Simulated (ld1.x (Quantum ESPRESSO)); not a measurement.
Transferability test, TM potential for radium

ld1.x (Quantum ESPRESSO) 7.5 input, shortened:

```
&input
   title='Ra', zed=88., rel=1, dft='PZ', iswitch=3,
   config='[Rn] 6d0 7s1.5 7p0'
 /
 &inputp
   pseudotype=2, tm=.true., lloc=-2, rcloc=2.70,
   nlcc=.false.
 /
3
6S  1  0   2.00   0.00  2.00  2.00  0.0
6P  2  1   6.00   0.00  1.90  1.90  0.0
6D  3  2   0.00   0.00  4.20  4.20  0.0
 &test
   configts(1)='6s2 6p6 6d0 7s1.5 7p0'
 /
```

Occupied shells without a wave of their own: 7s. They enter only through the test configuration that unscreens the potential.

Energies are relative to the spin-unpolarised reference configuration 6s2 6p6 6d0 7s1.5 7p0; without spin polarisation the order of configurations can differ from experiment. Spin-polarised rows fill each open shell by Hund’s rule, majority spin first. Not all tests gave a result: 2 of 9 tests not solved or not reliable. Left out of the table: 6s2 6p6 6d0 7s0 7p2 (solver errors, printed error -15.6 eV); 6s2 6p5 6d0 7s2 7p0 (solver errors, printed error -20.5 eV).

**Question.** Give the all-electron excitation energy and the error of the potential for: 6s2 6p6 6d0 7s2 7p0; 6s2 6p6 6d0 7s1 7p0; 6s2 6p6 6d0 7s0 7p0; 6s2 6p6 6d1 7s1 7p0; 6s2 6p6 6d1 7s0 7p0; 6s2 6p6 6d0 7s1.5 7p0 (spin-polarised); 6s2 6p6 6d0 7s1 7p0 (spin-polarised).

**Answer.**

```tsv
valence configuration	charge	ΔE all-electron (eV)	error AE − PS (meV)
6s2 6p6 6d0 7s2 7p0	0	-2.255	+874
6s2 6p6 6d0 7s1 7p0	+1	3.391	-1321
6s2 6p6 6d0 7s0 7p0	+2	13.747	-6419
6s2 6p6 6d1 7s1 7p0	0	-0.246	-1056
6s2 6p6 6d1 7s0 7p0	+1	5.070	-4749
6s2 6p6 6d0 7s1.5 7p0 (spin-polarised)	+0.5	-0.027	+55
6s2 6p6 6d0 7s1 7p0 (spin-polarised)	+1	3.254	-997
```

Levels in the configuration 6s2 6p6 6d1 7s1 7p0:

```json
{"level": "6s", "all-electron (eV)": "-34.704", "pseudo (eV)": "-35.509"}
{"level": "6p", "all-electron (eV)": "-16.273", "pseudo (eV)": "-16.825"}
{"level": "6d", "all-electron (eV)": "-1.246", "pseudo (eV)": "-1.472"}
{"level": "7s", "all-electron (eV)": "-3.276", "pseudo (eV)": "-5.693"}
```

These tests converged, but a pseudo level misses the all-electron one widely, so the file describes the atom poorly there or has found another state: 6s2 6p6 6d0 7s2 7p0: 7s by 1.4 eV; 6s2 6p6 6d0 7s1 7p0: 7s by 3.2 eV; 6s2 6p6 6d0 7s0 7p0: 6s by 4.1 eV (a node warning on the way); 6s2 6p6 6d1 7s1 7p0: 7s by 2.4 eV; 6s2 6p6 6d1 7s0 7p0: 6s by 3.6 eV. The 7s level has no wave, so the channel is fitted at the deeper level alone: the likely source of the large errors.

The potential misses its own reference levels by up to 2.1 eV, so it is not fit for use.

Time and hardware: the run behind this took 2.5 s on one thread (processor not recorded).
